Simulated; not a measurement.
C₂H₇AlO (SMILES [CH3][Al]([CH3])[OH]), singlet, at a GFN2-xTB geometry (such geometries of metal compounds can be far from the true shape). Base run: SVWN5/STO-3G.

The program was given this input:
Input:
```yaml
crystal:
  periodic: [false, false, false]
  atoms:
    - {symbol: Al, position_ang: [0.04367935, -0.01071840, 0.02948782]}
    - {symbol: C, position_ang: [-1.44752066, -1.34195573, 0.04740224]}
    - {symbol: H, position_ang: [-1.11874466, -2.31455965, -0.32848525]}
    - {symbol: H, position_ang: [-2.30192831, -1.03442102, -0.55700306]}
    - {symbol: H, position_ang: [-1.81385232, -1.51596260, 1.06270237]}
    - {symbol: C, position_ang: [0.01448756, 1.69360541, -1.01483942]}
    - {symbol: H, position_ang: [0.85812912, 1.75048597, -1.70790879]}
    - {symbol: H, position_ang: [0.09954629, 2.56465910, -0.35957311]}
    - {symbol: H, position_ang: [-0.89618418, 1.81920068, -1.60203496]}
    - {symbol: O, position_ang: [1.38167833, -0.33904782, 0.93276771]}
    - {symbol: H, position_ang: [2.14997442, -0.52757875, 1.45144254]}
basis:
  gaussian:
    orbitals: STO-3G
hamiltonian:
  xc: {name: SVWN5}
```

Each row names what was changed in the base input (with any setting that the change needs).

```csv
change,ΔE vs base (mEh)
base,0.000
occupation = up:A:12 B:8 down:A:12 B:8,604.9
symmetry_tolerance_ang = 0.01,0.000
occupation = up:A:10 B:10 down:A:10 B:10,850.6
occupation = up:A:11 B:9 down:A:11 B:9,0.000
```
